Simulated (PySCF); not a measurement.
**HfSiH4O4**

HfSiH4O4 is a silylene (divalent Si1, bonded to 1 O + 1 H), neutral, singlet. The structure, one conformer, was relaxed in the gas phase by PBE0-D3(BJ)/def2-SVP. No frequency run checks that it is a minimum.

The strong deshielding of the divalent centre rests on a low-lying excitation, and density functionals tend to overstate it.

SMILES: [OH][Hf]([OH])([OH])[O][SiH]

Coordinates in Å:
```
Si1     2.648   -1.210    1.269
O2      1.217   -0.632    0.668
Hf3    -0.472    0.119   -0.038
O4     -1.231    1.263    1.313
O5     -0.089    1.143   -1.624
O6     -1.653   -1.346   -0.450
H7      3.552   -0.893    0.042
H8     -1.665    1.868    1.908
H9      0.078    1.634   -2.424
H10    -2.342   -1.971   -0.661
```

Shieldings: GIAO PBE0/pcSseg-1, def2-SVP on Hf; none for Hf. Shifts are against computed references at the same level: H TMS (σ 31.27 ppm), Si TMS (σ 352.0 ppm). Core levels by delta-SCF with SCAN, pcX-2 on the ionised atom and pcseg-1 elsewhere (x2c-SVPall past Kr), spin-free X2C (2p3/2 is the spin-free 2p value less a third of a first-order spin-orbit splitting); from the vacuum level, for chosen atoms.

**Question.** Give the shieldings and core levels atom by atom.

**Answer.** 
```csv
atoms,bonded to,σ (ppm),δ (ppm),core level (eV)
Si1,1 O + 1 H,-111.7,463.7,2p3/2 107.17
O2,1 Hf + 1 Si,-121.0,-,1s 537.00
O4,1 Hf + 1 H,183.1,-,1s 537.69
O5,1 Hf + 1 H,184.6,-,-
O6,1 Hf + 1 H,181.9,-,-
H7,1 Si,21.47,9.80,-
H8,1 O,28.89,2.38,-
H9,1 O,28.95,2.32,-
H10,1 O,28.84,2.43,-
```

Values are those of this one static structure; atoms that internal rotation interchanges would show their mean in an NMR spectrum.

**Question.** Which of O2, O4 holds its core electrons tightest, and by how much against the loosest?

**Answer.** O4 (bonded to 1 Hf + 1 H), by 0.68 eV over O2 (bonded to 1 Hf + 1 Si).

Shieldings and excitations lack spin-orbit coupling, which matters at and next to atoms heavier than Zn. Atoms past Kr carry effective core potentials, except in core-level runs.

Cost: of two timed runs behind this (inputs of 10 atoms), the shorter took 60 s of wall time and the longer 3 min, on one thread of Intel Xeon at 2.5 GHz. For example: PBE0/pcSseg-1 Hf:def2-SVP NMR shielding, 60 s. The hosts were shared, so the times are rough.
